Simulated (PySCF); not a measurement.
These 7 structures share the formula C7H13P. Computed with PySCF, PBE0-D3(BJ)/def2-SVP geometry optimisation, gas phase. One conformer each; no zero-point energy, no entropy. No frequencies were run at this level. Point groups hold within 0.08 Å.

Question: Rank from lowest to highest electronic energy at this level (kJ/mol).
A. `[CH2:1]=[P@@:2]1([CH2:3][CH2:4][CH3:5])[CH:6]=[C:7]1[CH3:8]` with C1–P2–C3–C4 115°, P2–C3–C4–C5 -64°
B. `[CH3:1][C:2]#[C:3][P:4]([CH3:5])[CH:6]([CH3:7])[CH3:8]` with C3–P4–C6–C7 171°
C. `CC#CPC(C)(C)C`
D. `[CH3:1][CH:2]([CH3:3])[P:4]1[CH2:5][CH:6]=[CH:7][CH2:8]1` with C1–C2–P4–C5 -73°, C2–P4–C5–C6 -86°, P4–C5–C6–C7 -11°, C6–C7–C8–P4 11°, C2–P4–C8–C7 86°
E. `[CH2:1]=[C:2]([CH3:3])[P:4]([CH3:5])[CH:6]1[CH2:7][CH2:8]1` with C1–C2–P4–C5 -19°, C2–P4–C6–C7 -96°
F. `C1CP2CCC1CC2`
G. `[CH2:1]=[CH:2][PH:3][CH:4]1[CH2:5][CH2:6][CH2:7][CH2:8]1` with C1–C2–P3–C4 113°, C2–P3–C4–C5 -172°, P3–C4–C5–C6 -164°, C4–C5–C6–C7 32°, C5–C6–C7–C8 -9°, C6–C7–C8–C4 -17°

Answer: F (0.0), D (83.9), G (132.1), E (184.6), B (207.5), C (218.3), A (375.8).

As drawn, the highest has a three-membered ring and a C=C bond outside aromatic rings, which the lowest lacks.

```csv
SMILES,E (Eh),E rel (kJ/mol),dipole (D),point group,"A, B, C (MHz)"
C1CP2CCC1CC2,-615.19689,0.0,1.44,C3,"2194, 1840, 1840"
CC(C)P1CC=CC1,-615.16493,83.9,1.21,Cs,"2757, 1325, 1119"
C=CPC1CCCC1,-615.14657,132.1,1.32,C1,"3904, 884.1, 802.5"
C=C(C)P(C)C1CC1,-615.12658,184.6,1.15,C1,"2477, 1327, 955.0"
CC#CP(C)C(C)C,-615.11787,207.5,1.56,C1,"2574, 962.1, 760.8"
CC#CPC(C)(C)C,-615.11373,218.3,1.59,C1,"3079, 880.1, 814.4"
C=[P@@]1(CCC)C=C1C,-615.05374,375.8,2.55,C1,"2734, 1109, 963.0"
```

How do the relative energies change in single points at PBE0/pcSseg-1 (no added dispersion term) on the same geometries?

| SMILES | PBE0-D3(BJ)/def2-SVP (kJ/mol) | PBE0/pcSseg-1 (kJ/mol) | shift |
| --- | --- | --- | --- |
| C1CP2CCC1CC2 | 0.0 | 0.0 | 0.0 |
| CC(C)P1CC=CC1 | 83.9 | 70.5 | -13.4 |
| C=CPC1CCCC1 | 132.1 | 116.4 | -15.7 |
| C=C(C)P(C)C1CC1 | 184.6 | 165.5 | -19.1 |
| CC#CP(C)C(C)C | 207.5 | 179.9 | -27.6 |
| CC#CPC(C)(C)C | 218.3 | 192.8 | -25.5 |
| C=[P@@]1(CCC)C=C1C | 375.8 | 353.8 | -22.0 |

Each column counts from its own lowest isomer. The order is unchanged; the largest shift is 27.6 kJ/mol.

As an exercise, what shares would exp(−E/RT) give at 2000 K from these electronic energies alone (no entropy, no degeneracies)?

RT = 16.629 kJ/mol: C1CP2CCC1CC2 99.3 %, CC(C)P1CC=CC1 0.6 %, C=CPC1CCCC1 under 0.1 %, C=C(C)P(C)C1CC1 under 0.1 %, CC#CP(C)C(C)C under 0.1 %, CC#CPC(C)(C)C under 0.1 %, C=[P@@]1(CCC)C=C1C under 0.1 %.

Wall time of the runs with 21 atoms in the input: PBE0/pcSseg-1 NMR shielding (7 runs), 26 to 71 s each; PBE0-D3(BJ)/def2-SVP geometry optimisation (7 runs), 85 s to 5.4 min each. They ran on one thread of various AMD EPYC, Arm Neoverse and Intel Xeon processors. Each time covers all that its run computed. The hosts were shared, so the times are rough.
